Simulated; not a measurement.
Cl4+, 13 electrons, occupied as [Ne] 3s2 3p1 (the NIST ground configuration).

All-electron calculation, Dirac Kohn-Sham, B86b exchange with PBE correlation, spin-unpolarised, spherical densities, finite nucleus; open shells fill j = l - 1/2 first; Fermi nuclear charge, rms radius 3.3654 fm. Program: a radial shooting solver on a logarithmic mesh with Libxc functionals.

Energy parts (hartree):
part                       energy
total                  -456.83206
kinetic                 459.36331
electron-nucleus      -1059.77632
Hartree                 170.07321
exchange-correlation    -26.49225

Orbitals (lengths in bohr, moments of r in powers of bohr; r(max) is where P^2 peaks; r(90%) holds 90 % of the orbital's charge):
| orbital | occ. | eigenvalue (hartree) | <r^2> | r(max) | r(90%) | <1/r> |
|---|---|---|---|---|---|---|
| 1s1/2 | 2 | -103.5789 | 0.01113 | 0.05945 | 0.162 | 16.68 |
| 2s1/2 | 2 | -11.63108 | 0.2325 | 0.3611 | 0.692 | 3.325 |
| 2p1/2 | 2 | -9.43930 | 0.2022 | 0.2995 | 0.669 | 3.237 |
| 2p3/2 | 4 | -9.37626 | 0.2043 | 0.3014 | 0.672 | 3.213 |
| 3s1/2 | 2 | -2.71265 | 2.083 | 1.204 | 1.99 | 1.030 |
| 3p1/2 | 1 | -2.19383 | 2.401 | 1.266 | 2.16 | 0.9426 |
| 3p3/2 | 0 | -2.18619 | 2.416 | 1.271 | 2.17 | 0.9386 |

The highest occupied level is 3p1/2 at -59.697 eV. The density falls to 0.001 e/bohr^3 at r = 2.82 bohr. The electron density at the nucleus is 3607 e/bohr^3. For comparison, the ionisation energy in NIST's Atomic Spectra Database is 67.7 eV (semi-empirical). In exact Kohn-Sham theory the highest level is minus the ionisation energy, but local and semilocal functionals leave it too shallow, through self-interaction and a potential that decays too fast; potentials with the right tail come closer.

Beside tabulated values, note that spin-unpolarised runs miss the spin-polarisation part of the exchange energy of open shells.

Cost: the run behind this took 0.08 s of wall time on one thread (processor not recorded).
